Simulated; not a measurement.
Reactions of C₂H₅FSe (`C[Se]CF`).

Calculated with an electronic-structure code (gas phase, PBE0-D4/def2-TZVP geometries, no zero-point term in ΔE). CCSD(T)/CBS is the MP2 limit (def2-TZVPP, def2-QZVPP) plus CCSD(T) − MP2 in def2-TZVPP, frozen cores. This one scheme is used for every species. For Br, Se outer-core shells are correlated without core-valence functions, which leaves a few kJ/mol of doubt a bond. Scalar relativity is left out up to krypton. Each species was taken in one conformer, which may not be the lowest.

Q: Order these by ΔE at CCSD(T)/CBS, lowest first. (Best estimate.)
A. `C[Se]CF` + SiH₄ → `FC[Se][SiH3]` + CH₄
B. `C[Se]CF` + `[F][Al]([Cl])[Br]` → `C[Se][Al]([F])[Cl]` + `FCBr`
C. `C[Se]CF` + `C[Se][SiH]([Se]C)[Se]C` → `C[Se][Si]([Se]C)([Se]C)[Se]C` + `CF`
D. `C[Se]CF` + `BNCOC` → `B[Se]CF` + `CNCOC`
E. `C[Se]CF` + `BC` → `CB[Se]CF` + CH₄
F. `C[Se]CF` + `CB(N)C[SiH3]` → `FC[Se][SiH3]` + `CCB(C)N`
G. `C[Se]CF` + `OB(O)[SiH3]` → `OB([SiH3])OCF` + `C[SeH]`

A: E (-34.2 kcal/mol), C (-30.2 kcal/mol), A (-24.7 kcal/mol), F (-9.0 kcal/mol), G (+3.7 kcal/mol), B (+14.1 kcal/mol), D (+19.5 kcal/mol).

Largest T1 diagnostic: 0.014, for `OB(O)[SiH3]`.

Wall-clock times of runs on species here: CCSD(T)/def2-TZVPP single point (19 runs), 0.55 s to 14 min each. They ran on 2 to 11 threads of various AMD EPYC, Arm Neoverse and Intel Xeon processors (where recorded), plus one NVIDIA H100 GPU for 2 of the runs. Some shared hosts and GPUs; development build.
